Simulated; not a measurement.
Reactions of FH₄O₂ScSi (`[OH][Sc]([F])[O][SiH3]`).

Computed with an electronic-structure code on PBE0-D4/def2-TZVP structures; ΔE is electronic, products minus reactants. CBS: MP2 limit from def2 TZ/QZ plus the TZ coupled-cluster correction, frozen cores. This one scheme is used for every species. DFT in def2-TZVPP. For Ga, Sc outer-core shells are correlated without core-valence functions, which leaves a few kJ/mol of doubt a bond. Scalar relativity is left out up to krypton. One conformer a species, not always the lowest.

```
                                                                           reaction  B2PLYP (kJ/mol)  PBE-D4 (kJ/mol)  MP2/CBS(def2) (kJ/mol)  CCSD(T)/CBS(def2) (kJ/mol)
                    `[OH][Sc]([F])[O][SiH3]` + H–F → `[OH][Sc]([F])[F]` + `O[SiH3]`              -31              -35                     -15                         -17
         `[OH][Sc]([F])[O][SiH3]` + `O[SiH3]` → `[F][Sc]([O][SiH3])[O][SiH3]` + H₂O              -23              -22                     -29                         -30
                  `[OH][Sc]([F])[O][SiH3]` + NH₃ → `[NH2][Sc]([OH])[O][SiH3]` + H–F              128              125                     116                         117
                  `[OH][Sc]([F])[O][SiH3]` + NH₃ → `[NH2][Sc]([OH])[F]` + `O[SiH3]`               96               88                     100                          99
                     `[OH][Sc]([F])[O][SiH3]` + H–F → `[F][Sc]([F])[O][SiH3]` + H₂O              -53              -57                     -44                         -47
                   `[OH][Sc]([F])[O][SiH3]` + HCl → `[OH][Sc]([Cl])[O][SiH3]` + H–F                8               10                      -5                          -2
   `[OH][Sc]([F])[O][SiH3]` + `CC[SiH2]O` → `CC[SiH2]O[SiH3]` + `[OH][Sc]([OH])[F]`                7                6                       6                           7
`[OH][Sc]([F])[O][SiH3]` + `[CH3][GaH2]` → `[CH3][GaH][SiH3]` + `[OH][Sc]([OH])[F]`               96               69                      99                          93
                          `[OH][Sc]([F])[O][SiH3]` → `[OH][Sc]([OH])[F]` + `[SiH2]`              346              337                     369                         349
               `[OH][Sc]([F])[O][SiH3]` + `CNC` → `C[N](C)[Sc]([F])[O][SiH3]` + H₂O               71               57                      61                          61
```

Largest T1 diagnostic: 0.017, for `[OH][Sc]([F])[F]`.

Wall-clock times of runs on species here (2 to 16 atoms): PBE-D4/def2-TZVPP single point (20 runs), 0.2 to 7 s each on 2 to 4 threads, plus one NVIDIA H100 GPU for 3 of the runs; PBE0-D4/def2-TZVPP single point (20 runs), 0.15 to 10 s each on 2 to 4 threads, plus one NVIDIA H100 GPU for 3 of the runs; PBE0-D4/def2-TZVP relaxation (20 runs), 0.65 s to 2.5 min each on 2 to 4 threads, plus one NVIDIA H100 GPU for 4 of the runs; PBE0-D4/def2-TZVP vibrational analysis (19 runs), 0.8 s to 3.4 min each on 2 to 4 threads, plus one NVIDIA H100 GPU for 3 of the runs. They ran on various AMD EPYC, Arm Neoverse and Intel Xeon processors (where recorded). Some hosts and some GPUs were shared with other jobs. The program was a development build.
